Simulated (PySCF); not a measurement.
An excited-state job on `C=CC[Si](F)(Br)Br`.

Method: TDDFT wB97X-D/def2-SVPD, vertical, gas phase, core orbitals frozen in the response (PySCF 2.14.0, density-fitted response routines). Geometry: GFN2-xTB. A driver script takes a list of jobs; this job's settings line and coordinates (Å) are shown.

Command:
```bash
OMP_NUM_THREADS=1 python probes_run.py task.json out
```

Input:
```
{"job": {"kind": "uv", "xc": "wB97X-D", "basis": "def2-SVPD", "nstates": 8, "ntriplets": 3}, "charge": 0, "multiplicity": 1}
C      1.532553    -1.287867    -0.280311
C      0.443621    -0.708376    -0.748757
C      0.083212     0.721457    -0.490120
Si    -1.228968     0.847207     0.862078
F     -1.623591     2.380486     1.108216
Br    -3.111219    -0.164545     0.346636
Br    -0.497980     0.091121     2.791896
H      2.256712    -0.746794     0.307246
H      1.748535    -2.324487    -0.468058
H     -0.275909    -1.271288    -1.329058
H      0.968369     1.279064    -0.177213
H     -0.294138     1.183338    -1.404451
```

Problem. Estimate the output.

Solution. 
```
coarse grid: 54280 points
cycle   1  E = -5654.2160265852  dE = -1.263e+00  |g| = 6.306e-01  |ddm| = 5.200e+00
cycle   2  E = -5654.2133578991  dE =  2.669e-03  |g| = 7.149e-01  |ddm| = 2.060e+00
cycle   3  E = -5654.3067685022  dE = -9.341e-02  |g| = 6.860e-02  |ddm| = 8.488e-01
cycle   4  E = -5654.3076397693  dE = -8.713e-04  |g| = 2.480e-02  |ddm| = 1.475e-01
cycle   5  E = -5654.3078118862  dE = -1.721e-04  |g| = 6.307e-03  |ddm| = 6.466e-02
cycle   6  E = -5654.3078218822  dE = -9.996e-06  |g| = 1.393e-03  |ddm| = 1.538e-02
final grid: 110168 points
cycle   7  E = -5654.3076336798  dE = -1.331e-06  |g| = 1.075e-03  |ddm| = 1.257e-02
cycle   8  E = -5654.3076337868  dE = -1.069e-07  |g| = 1.054e-03  |ddm| = 3.629e-03
cycle   9  E = -5654.3076340258  dE = -2.390e-07  |g| = 1.323e-04  |ddm| = 1.427e-03
cycle  10  E = -5654.3076340318  dE = -6.030e-09  |g| = 6.836e-05  |ddm| = 3.865e-04
cycle  11  E = -5654.3076340337  dE = -1.950e-09  |g| = 1.254e-05  |ddm| = 2.925e-04
cycle  12  E = -5654.3076340338  dE = -2.547e-11  |g| = 3.662e-06  |ddm| = 3.564e-05
converged SCF energy = -5654.3076340338

Static polarisability (au): isotropic 100.046, principal 87.130 97.963 115.044

Singlet excitations
state   eV       nm        f      main configurations
  1   6.8188    181.8   0.02594   H->L 0.52, H->L+1 0.34
  2   6.9789    177.7   0.26079   H->L+1 0.52, H->L 0.26, H-1->L 0.11
  3   7.0126    176.8   0.04540   H-1->L 0.71, H->L+1 0.09
  4   7.1800    172.7   0.01363   H-2->L 0.79
  5   7.4247    167.0   0.04199   H-3->L 0.73
  6   7.6661    161.7   0.02778   H-4->L 0.47, H->L+6 0.08
  7   7.7330    160.3   0.01486   H->L+3 0.40, H->L+6 0.16, H-1->L+1 0.10
  8   7.8192    158.6   0.00455   H-1->L+1 0.49, H-2->L+1 0.08

Triplet excitations (Tamm-Dancoff, eV): 4.4737 6.4751 6.5726
```

The SCF starts on a coarse grid where the log names one; the energy can jump when the final grid takes over, and dE then counts from the start density on the new grid. H and L stand for HOMO and LUMO; the number after each pair is its weight.

Problem. Which computed singlet has the largest oscillator strength, and what do all of them sum to?

Solution. State 2 at 6.98 eV (178 nm), f = 0.261; the 8 states sum to 0.435.

Main results: HOMO -9.62 eV, LUMO 1.09 eV; lowest singlet 6.82 eV; lowest triplet 4.47 eV (Tamm–Dancoff); mean polarisability 100.0 au.

 Relativistic effects, spin–orbit coupling among them, are left out although an element past zinc is present.

Hardware: Arm Neoverse N1, one thread, shared host with 64 logical CPUs at a one-minute load of 62. Cost: 2.2 min, 0.99 GiB resident at most.

One conformer stands for the species.
Labels such as C1 count atoms from 1, the log's own numbers from 0.

Note: wB97X-D ran without an empirical dispersion term, which enters the total energy and its gradient alone.
